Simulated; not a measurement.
The gradient vanishes at this geometry of [Ge(OH)4]+.

```xyz
9

O     -0.4037     1.8890    -0.6487
Ge     0.6190     0.3530     0.0428
O     -0.9380     0.4926     1.0558
O      0.1410    -0.9984    -1.1674
O      1.2133    -1.3605     0.7797
H     -1.1087     1.6239    -1.2894
H     -0.9719     1.2342     1.7014
H     -0.6187    -1.5539    -0.8747
H      2.0677    -1.6798     0.4004
```
Charge +1, spin multiplicity 4.

Problem. Minimum or saddle, according to PBE/def2-TZVP, unrestricted?

Solution. Minimum. Modes (cm⁻¹): 126, 130, 183, 267, 282, 364, 370, 391, 396, 522, 540, 554, 581, 741, 771, 790, 808, 3537, 3553, 3573, 3601. At this level the state lies 312.3 kJ/mol above the end found at multiplicity 2. At this point <S²> = 3.76.
